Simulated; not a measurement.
Ru(PH3)2(CO)3 (C3H6O3P2Ru), relaxed as a triplet with UKS PBE-D4/def2-SVP, starting from the PBE-D4/def2-SVP geometry of the neutral singlet. Force threshold 0.02 eV/Å.

In the def2 sets Ru takes a core potential; there is no spin–orbit coupling. At PBE-D4/def2-SVP a singlet of charge 0 lies 1.74 eV below the triplet, each at its own geometry.

Start:

| atom | x (Å) | y (Å) | z (Å) |
| --- | --- | --- | --- |
| Ru1 | -0.006 | 0.008 | -0.004 |
| P2 | 1.174 | -1.743 | 0.967 |
| H3 | 2.585 | -1.852 | 0.742 |
| H4 | 0.820 | -3.094 | 0.649 |
| H5 | 1.192 | -1.875 | 2.393 |
| P6 | -1.186 | 1.760 | -0.976 |
| H7 | -1.264 | 1.849 | -2.403 |
| H8 | -0.785 | 3.110 | -0.719 |
| H9 | -2.581 | 1.914 | -0.695 |
| C10 | 1.620 | 0.650 | -0.799 |
| O11 | 2.626 | 1.017 | -1.269 |
| C12 | -0.525 | 0.615 | 1.742 |
| O13 | -0.826 | 0.959 | 2.818 |
| C14 | -1.098 | -1.261 | -0.943 |
| O15 | -1.745 | -2.058 | -1.502 |

```
         step  energy (eV)  largest force component (eV/Å)  SCF passes
            1  -30479.3590                           1.712          48
            2  -30480.0369                           2.401          42
            3  -30480.2211                           2.706          30
            4  -30480.4724                           1.729          30
            5  -30480.5811                           2.016          31
            6  -30480.6824                           1.568          24
            7  -30480.7604                           0.501          28
            8  -30480.7809                           0.121          24
            9  -30480.8014                           0.571          28
           10  -30480.8145                           0.360          27
           11  -30480.8256                           0.209          24
           12  -30480.8340                           0.118          25
           13  -30480.8391                           0.087          24
           14  -30480.8397                           0.418          29
           15  -30480.8456                           0.185          23
16 (rejected)  -30480.8421                           0.275          30
           17  -30480.8501                           0.064          24
18 (rejected)  -30480.8497                           0.111          24
           19  -30480.8509                           0.024          23
           20  -30480.8511                           0.042          23
           21  -30480.8512                           0.033          24
           22  -30480.8513                           0.009          18
```

Force components are those of the run's own axes.

End:

```xyz
15

Ru    0.190   -0.271   -0.183
P     1.358   -1.991    0.875
H     2.777   -2.130    0.709
H     1.025   -3.366    0.635
H     1.351   -2.068    2.307
P    -1.247    1.872   -1.561
H    -1.782    2.667   -2.662
H    -0.742    3.020   -0.862
H    -2.495    1.854   -0.853
C     1.764    0.854   -0.441
O     2.732    1.505   -0.451
C    -0.443    0.514    1.385
O    -0.813    0.966    2.397
C    -1.372   -1.366   -0.595
O    -2.304   -2.060   -0.701
```

By distances, no bond broke or formed. The bond that changes most is Ru1–P6, from 2.33 to 2.92 Å (atoms count from 1).

No frequencies were taken in this run, so the end may be a saddle point.

It took 71 s on 2 threads of AMD EPYC 7R13 on a shared host and a share (18 GiB) of an NVIDIA H100 80GB HBM3, peak host memory 0.83 GiB.
